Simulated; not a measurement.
Gas-phase electronic energies from the program, PBE0-D4/def2-TZVP geometries. CCSD(T)/CBS adds triple-zeta CCSD(T) − MP2 to the extrapolated MP2 energy (def2 sets, frozen cores). This one scheme is used for every species. DFT in def2-TZVPP. B3LYP here is the variant with VWN-RPA as its local correlation; programs differ in this. Scalar relativity is left out up to krypton. One conformer a species, not always the lowest.

Reaction (ligand exchange at a Zn–C bond): `[CH3][Zn][CH](F)S` + PH₃ → `[CH3][Zn][PH2]` + `FCS`

`[CH3][Zn][CH](F)S`:

```xyz
10

C     1.518    0.478   -1.498
Zn    0.053   -0.113   -0.381
C    -1.421   -0.664    0.805
F    -1.284   -1.984    1.245
S    -1.600    0.472    2.183
H     1.172    1.209   -2.233
H     2.303    0.945   -0.899
H     1.958   -0.365   -2.037
H    -2.395   -0.602    0.309
H    -0.303    0.624    2.504
```

PH₃:

Z-matrix (Å, degrees):
```
P
H 1 1.420
H 1 1.420 2 93.1
H 1 1.420 2 93.1 3 93.3
```

`[CH3][Zn][PH2]`:

```xyz
8

C     0.407   -1.367    0.958
Zn    0.099    0.312    0.022
P    -0.221    2.313   -1.038
H     1.261   -1.898    0.530
H    -0.468   -2.017    0.886
H     0.614   -1.190    2.017
H    -1.634    2.131   -1.056
H    -0.057    1.714   -2.320
```

`FCS`:

Cartesian coordinates in Å:
```
F -1.502 0.123 0.259
C -0.141 0.068 0.448
S 0.788 0.560 -0.999
H 0.119 -0.948 0.747
H 0.128 0.772 1.238
H 0.608 -0.575 -1.693
```

(1) Is it downhill or uphill in electronic energy at CCSD(T)/CBS, and by how much? (An estimate is asked.)

(2) What do these levels give: LDA (SPW92), CAM-B3LYP-D4, PBE0, B3LYP, CCSD/def2-SVP, CCSD(T)/def2-TZVPP? (Estimate.)

Largest T1 diagnostic among the species: 0.014.

Answers

(1) Computed: Downhill: ΔE = -0.80 eV.

(2) The program gave: LDA (SPW92) -0.76, CAM-B3LYP-D4 -0.76, PBE0 -0.86, B3LYP -0.80, CCSD/def2-SVP -0.78, CCSD(T)/def2-TZVPP -0.78 eV.

In def2-TZVPP, CCSD(T) changes the Hartree–Fock value by +0.16 eV (the triples alone add +0.02 eV) and MP2 by +0.15 eV. Leaving LDA and LC-ωPBE aside and taking each functional with its dispersion term where it has one, the values, not all of them listed here, spread over 0.15 eV, from PBE-QIDH to BLYP-D4. LDA lies +0.04 eV from PBE without D4.

Wall-clock times of runs on species here (4 to 10 atoms): CCSD(T)/def2-SVP single point (2 runs), 0.2 to 0.75 s each on 2 threads; PBE0-D4/def2-TZVPP single point (4 runs), 0.65 to 4.5 s each on 2 to 4 threads; CAM-B3LYP-D4/def2-TZVPP single point (4 runs), 0.75 to 4.9 s each on 2 to 4 threads; B3LYP-D4/def2-TZVPP single point (4 runs), 0.85 to 7.5 s each on 2 to 4 threads; CCSD(T)/def2-TZVPP single point (2 runs), 1 to 14 s each on 2 threads; PBE0-D4/def2-TZVP vibrational analysis (4 runs), 8.5 s to 2.4 min each on 2 to 4 threads. They ran on Arm Neoverse V1 or Intel Xeon Platinum 8488C (where recorded). Some hosts were shared, and the program was a development build.
